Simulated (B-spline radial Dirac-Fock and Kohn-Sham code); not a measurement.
**What relativity does to the binding energies of Hs⁹⁷⁺**

System: the Hs⁹⁷⁺ ion, 1s2 2s2 2p6 3s1 (predicted ground configuration).

Both columns are ΔSCF binding energies of the configuration average from a radial finite-basis atomic code: non-relativistic Hartree-Fock with a point nucleus, and Dirac-Fock with a finite nucleus and the Coulomb interaction alone, averaged over the two j levels with weights 2j+1.

| shell | Hartree-Fock (eV) | Dirac-Fock (eV) | shift (eV) | shift (%) |
| --- | --- | --- | --- | --- |
| 2p | 34746.5 | 38760.1 | +4013.63 | +11.55 |
| 3s | 15164.3 | 18484.8 | +3320.55 | +21.90 |

Relativity binds 2p, 3s more strongly, among those listed most of all 3s in relative terms.

Values without a named source are computed, but for edge energies of neutral atoms, which are taken from tables.
